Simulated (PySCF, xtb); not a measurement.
B(F)2(OH)(HOMe) (CH5BF2O2), SMILES CO.FB(O)F (of its parts, which are bonded in the computed structure), neutral, multiplicity 1. The values are those of a single conformer.

Harmonic wavenumbers (cm⁻¹) from GFN2-xTB (xtb) at its own minimum, in rising order: 58, 126, 152, 199, 226, 272, 393, 417, 447, 531, 626, 808, 927, 1032, 1061, 1135, 1206, 1277, 1324, 1403, 1459, 1472, 2979, 2991, 3046, 3498, 3662.

**Question.** What does PBE-D3(BJ)/def2-SVP run with PySCF give at its own minimum? (An estimate is asked for; the answer gives what the named calculation found.)

**Answer.** 65, 156, 161, 200, 255, 305, 412, 439, 457, 584, 608, 819, 968, 1037, 1039, 1135, 1286, 1328, 1363, 1404, 1421, 1433, 2972, 3067, 3107, 3686, 3777. Paired by order, the mean absolute difference is 37 cm⁻¹ and the zero-point energies are 46.8 and 47.9 kcal/mol.
